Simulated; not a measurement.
Reactions of `C[SiH](O)[SiH](O)F`.

Gas-phase electronic energies from the program, PBE0-D4/def2-TZVP geometries. CBS: MP2 limit from def2 TZ/QZ plus the TZ coupled-cluster correction, frozen cores. This one scheme is used for every species, atoms too. Functionals use def2-TZVPP. Open shells (•) are unrestricted, without spin–orbit coupling. Spin–orbit coupling would lower the free atoms: a little for C, F, O, Si. Bonds to Se are less sure, by a few kJ/mol each and by 10 to 20 or more in all where they break to atoms, as the def2 sets lack core-valence functions. Scalar relativity is left out up to krypton. Each species was taken in one conformer, which may not be the lowest.

```
                                                                  reaction  CCSD(T)/CBS(def2) (kJ/mol)
                    `C[Si@H](O)[Si@H](O)F` + H₂ → `C[SiH](O)[SiH2]O` + H–F                           ?
      `C[Si@H](O)[Si@H](O)F` + `N[SiH3]` → `O[SiH](F)N[SiH3]` + `C[SiH2]O`                           ?
                    `C[Si@H](O)[Si@H](O)F` → `[CH3]`• + `O[SiH][SiH](O)F`•                         390
                    `C[Si@H](O)[Si@H](O)F` → C• + F• + 7 H• + 2 O• + 2 Si•                           ?
                            `C[Si@H](O)[Si@H](O)F` → `O[SiH2]F` + `C[Si]O`                         165
         `C[Si@H](O)[Si@H](O)F` + `C=C` → `C=C[Si@@H](O)[Si@@H](O)F` + CH₄                          -6
                            `C[Si@H](O)[Si@H](O)F` → `C[SiH2]O` + `O[Si]F`                         120
             `C[Si@H](O)[Si@H](O)F` + H₂Se → `O[SiH](F)[SeH]` + `C[SiH2]O`                         -86
        `C[Si@H](O)[Si@H](O)F` + `OB(S)S` → `COB(S)S` + `O[SiH2][SiH](O)F`                          96
`C[Si@H](O)[Si@H](O)F` + `F[SiH2]CS` → `C[SiH2][SiH](O)F` + `OC(S)[SiH2]F`                         178
```

Q: Fill in the missing values. (An estimate is asked.)

A: Computed: `C[Si@H](O)[Si@H](O)F` + H₂ → `C[SiH](O)[SiH2]O` + H–F: +130.5 kJ/mol; `C[Si@H](O)[Si@H](O)F` + `N[SiH3]` → `O[SiH](F)N[SiH3]` + `C[SiH2]O`: -103.7 kJ/mol; `C[Si@H](O)[Si@H](O)F` → C• + F• + 7 H• + 2 O• + 2 Si•: +4940.1 kJ/mol.

Largest T1 diagnostic: 0.015, for `O[SiH][SiH](O)F`•.

Wall-clock times of runs on species here (2 to 14 atoms): PBE0-D4/def2-TZVPP single point (23 runs), 0.05 to 9 s each on 2 to 4 threads, plus one NVIDIA H100 GPU for one of the runs; PBE0-D4/def2-TZVP vibrational analysis (16 runs), 0.15 s to 4.6 min each on 2 to 4 threads, plus one NVIDIA H100 GPU for one of the runs. They ran on various AMD EPYC, Arm Neoverse and Intel Xeon processors (where recorded). Some hosts and some GPUs were shared, so the times are rough. The program was a development build.
